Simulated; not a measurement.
# Cost against result

Saddle point of CH$_{8}$AlNO, closed shell (AlH₃O ([OH][AlH2]) + CH₅N ([CH3][NH2]) → CH₆AlN ([CH3][NH][AlH2]) + H₂O (still joined by a long Al–O bond); bonds formed: O2–H5; dative contacts that become bonds: Al1–N6; bonds broken: H5–N6; bonds weakened to dative contacts: Al1–O2), PBE0-D4/def2-TZVP structure:

Al1  (-1.261, -0.600, 0.227)
O2  (0.119, -1.435, 1.312)
H3  (-1.515, -1.484, -1.066)
H4  (-2.415, -0.149, 1.229)
H5  (0.551, -0.482, 1.018)
N6  (0.145, 0.654, 0.068)
C7  (0.927, 0.840, -1.147)
H8  (0.009, -1.512, 2.264)
H9  (0.010, 1.539, 0.540)
H10  (0.443, 1.511, -1.866)
H11  (1.061, -0.122, -1.646)
H12  (1.923, 1.241, -0.933)
(Å)

Barriers are electronic and count from the start structure reached by relaxing down the imaginary mode.

Program: an electronic-structure code. Basis: as named in each row. Cores are frozen in the correlated methods. B3LYP uses VWN-RPA correlation. Extrapolation: Hartree–Fock as exp(−7.88 √X), correlation as X^−2.97.

Times are rough, for one single point on 4 threads of a shared host (Intel Xeon).

The estimate by CCSD(T) at an estimated basis limit (MP2 extrapolated from triple and quadruple zeta, plus CCSD(T) − MP2 in triple zeta) is 26.55 kcal/mol.

```json
{"method": "HF", "basis": "STO-3G", "time (s)": "under 1", "barrier (kcal/mol)": "6.65", "method less estimate": "-19.90"}
{"method": "PBE-D4", "basis": "STO-3G", "time (s)": "under 1", "barrier (kcal/mol)": "-16.11", "method less estimate": "-42.66"}
{"method": "SPW92", "basis": "def2-SVP", "time (s)": "under 1", "barrier (kcal/mol)": "14.55", "method less estimate": "-12.00"}
{"method": "B3LYP-D4", "basis": "6-31G", "time (s)": "1", "barrier (kcal/mol)": "22.84", "method less estimate": "-3.71"}
{"method": "PBE-D4", "basis": "def2-SVP", "time (s)": "1", "barrier (kcal/mol)": "18.24", "method less estimate": "-8.31"}
{"method": "PBE0-D4", "basis": "def2-SVP", "time (s)": "2", "barrier (kcal/mol)": "20.95", "method less estimate": "-5.60"}
{"method": "SPW92", "basis": "def2-TZVPP", "time (s)": "4", "barrier (kcal/mol)": "17.70", "method less estimate": "-8.85"}
{"method": "wB97M-V", "basis": "def2-SVP", "time (s)": "6", "barrier (kcal/mol)": "22.20", "method less estimate": "-4.35"}
{"method": "PBE0-D4", "basis": "def2-TZVPP", "time (s)": "6", "barrier (kcal/mol)": "23.76", "method less estimate": "-2.79"}
{"method": "CCSD(T)", "basis": "def2-SVP", "time (s)": "6", "barrier (kcal/mol)": "24.65", "method less estimate": "-1.90"}
{"method": "PBE-D4", "basis": "def2-TZVPP", "time (s)": "6", "barrier (kcal/mol)": "21.24", "method less estimate": "-5.31"}
{"method": "BLYP-D4", "basis": "def2-TZVPP", "time (s)": "6", "barrier (kcal/mol)": "23.46", "method less estimate": "-3.09"}
{"method": "B3LYP-D4", "basis": "def2-TZVPP", "time (s)": "6", "barrier (kcal/mol)": "25.27", "method less estimate": "-1.28"}
{"method": "BHLYP-D4", "basis": "def2-TZVPP", "time (s)": "6", "barrier (kcal/mol)": "28.33", "method less estimate": "1.79"}
{"method": "CAM-B3LYP-D4", "basis": "def2-TZVPP", "time (s)": "8", "barrier (kcal/mol)": "25.78", "method less estimate": "-0.76"}
{"method": "r2SCAN0-D4", "basis": "def2-TZVPP", "time (s)": "8", "barrier (kcal/mol)": "25.38", "method less estimate": "-1.17"}
{"method": "r2SCAN-D4", "basis": "def2-TZVPP", "time (s)": "9", "barrier (kcal/mol)": "23.85", "method less estimate": "-2.70"}
{"method": "PBE-QIDH", "basis": "def2-TZVPP", "time (s)": "10", "barrier (kcal/mol)": "25.50", "method less estimate": "-1.05"}
{"method": "B2PLYP", "basis": "def2-TZVPP", "time (s)": "11", "barrier (kcal/mol)": "25.85", "method less estimate": "-0.70"}
{"method": "RPA on PBE", "basis": "def2-TZVPP", "time (s)": "12", "barrier (kcal/mol)": "25.74", "method less estimate": "-0.81"}
{"method": "wB97X-V", "basis": "def2-TZVPP", "time (s)": "14", "barrier (kcal/mol)": "26.03", "method less estimate": "-0.52"}
{"method": "wB97M-V", "basis": "def2-TZVPP", "time (s)": "14", "barrier (kcal/mol)": "25.57", "method less estimate": "-0.98"}
{"method": "B97M-V", "basis": "def2-TZVPP", "time (s)": "15", "barrier (kcal/mol)": "26.88", "method less estimate": "0.33"}
{"method": "MP2", "basis": "def2-QZVPP", "time (s)": "40", "barrier (kcal/mol)": "25.67", "method less estimate": "-0.88"}
{"method": "CCSD(T)", "basis": "def2-TZVPP", "time (s)": "140", "barrier (kcal/mol)": "26.15", "method less estimate": "-0.40"}
```

All methods are single points on the PBE0-D4 structures; a negative value means that the method puts the saddle structure below the start.

No T1 diagnostic of these runs exceeds 0.011.

Labels in which every atom is bracketed show which atoms are joined, not bond orders.
